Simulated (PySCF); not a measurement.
Point-charge models of `P[Si@H]1CCCN[SiH2][SiH2]1` against its computed dipole.

Coordinates (GFN2-xTB, Å) and charges (e) from the PBE0/pcSseg-1 density (PySCF):

| atom | x | y | z | Mulliken | IAO | Hirshfeld | ESP-fitted |
| --- | --- | --- | --- | --- | --- | --- | --- |
| P1 | -3.292 | -0.035 | 1.692 | -0.1898 | -0.0926 | -0.0242 | -0.4007 |
| Si2 | -1.123 | 0.069 | 1.078 | +0.2886 | +0.4399 | +0.2159 | +0.3709 |
| C3 | -0.858 | -1.566 | 0.115 | -0.5239 | -0.5118 | -0.1566 | -0.1629 |
| C4 | 0.596 | -1.926 | -0.172 | -0.1905 | -0.2541 | -0.0743 | -0.2340 |
| C5 | 1.309 | -0.926 | -1.096 | -0.0421 | -0.1394 | -0.0198 | +0.1965 |
| N6 | 2.038 | 0.085 | -0.366 | -0.6725 | -0.6844 | -0.2391 | -0.8761 |
| Si7 | 1.812 | 1.779 | -0.563 | +0.5307 | +0.6235 | +0.2757 | +0.6199 |
| Si8 | -0.446 | 1.983 | -0.098 | -0.0594 | +0.0933 | +0.1285 | -0.1426 |
| H9 | -3.791 | 0.380 | 0.472 | +0.0524 | -0.0085 | -0.0146 | +0.1129 |
| H10 | -3.311 | 1.250 | 2.195 | +0.0566 | -0.0049 | -0.0130 | +0.1296 |
| H11 | -0.413 | -0.091 | 2.367 | -0.0105 | -0.1016 | -0.0819 | -0.0763 |
| H12 | -1.404 | -1.529 | -0.832 | +0.1409 | +0.1363 | +0.0328 | +0.0782 |
| H13 | -1.307 | -2.380 | 0.691 | +0.1564 | +0.1521 | +0.0396 | +0.0798 |
| H14 | 1.149 | -1.983 | 0.767 | +0.1206 | +0.1361 | +0.0343 | +0.0929 |
| H15 | 0.629 | -2.916 | -0.635 | +0.1151 | +0.1313 | +0.0362 | +0.0628 |
| H16 | 0.569 | -0.431 | -1.731 | +0.1244 | +0.1237 | +0.0369 | +0.0475 |
| H17 | 1.993 | -1.469 | -1.760 | +0.1225 | +0.1292 | +0.0372 | +0.0406 |
| H18 | 2.914 | -0.266 | -0.016 | +0.1960 | +0.2571 | +0.1155 | +0.3984 |
| H19 | 2.734 | 2.353 | 0.419 | -0.0825 | -0.1126 | -0.0784 | -0.1324 |
| H20 | 2.233 | 2.294 | -1.882 | -0.0898 | -0.1475 | -0.0934 | -0.1482 |
| H21 | -0.766 | 3.202 | 0.665 | -0.0211 | -0.0795 | -0.0774 | -0.0299 |
| H22 | -1.276 | 2.142 | -1.311 | -0.0221 | -0.0855 | -0.0800 | -0.0269 |

Q: Compute μ = Σ q r for each scheme (1 e·Å = 4.803 D) and compare with the dipole of the full density.

A: The full density gives (1.48, -0.66, -1.10) D, 1.96 D in size; dipole vectors point from the negative to the positive end.

```csv
scheme,μx,μy,μz,size (D),share of the full size (%),angle to the full dipole (°)
Mulliken,0.63,0.72,-0.91,1.32,67,56
IAO,0.76,0.55,-0.25,0.97,50,57
Hirshfeld,0.59,-0.50,-0.16,0.79,40,27
ESP-fitted,1.45,-0.71,-1.10,1.95,99,2
```

Q: Which set comes closest?

A: Length of the difference vector: ESP-fitted 0.06 D, Hirshfeld 1.31 D, Mulliken 1.64 D, IAO 1.64 D. Closest: ESP-fitted. The schemes that divide the density aren't constrained to reproduce the dipole.

Q: What is left for the Hirshfeld atoms' own dipoles?

A: The Hirshfeld atoms' densities add up to the full density, so μ = Σ q r + Σ (atomic dipoles). The atomic dipoles sum to (1.48, -0.66, -1.10) − (0.59, -0.50, -0.16) = (0.89, -0.16, -0.94) D, 1.31 D in size.

Q: With the origin at the mean of the coordinates, (0.000, 0.001, 0.000) Å, which are the largest single terms, by size, of the Mulliken dipole along the direction of the full one?

A: N6 -5.54, P1 +3.12, Si7 +2.76, H18 +2.17, Si2 -2.05 D; all 22 atoms together +0.74 D. The single terms depend on the origin, their sum doesn't.

Q: Give the size of the full dipole in other units.

A: 1.96 D = 0.772 au = 0.409 e·Å = 6.54 × 10⁻³⁰ C·m.

Isolated species at its GFN2-xTB geometry (one conformer only).

Run time: the PBE0/pcSseg-1 NMR shielding run behind this (22 atoms in its input) took 99 s of wall time on one thread of Arm Neoverse N1, with a peak memory of 1 GiB. The host was shared with other jobs.
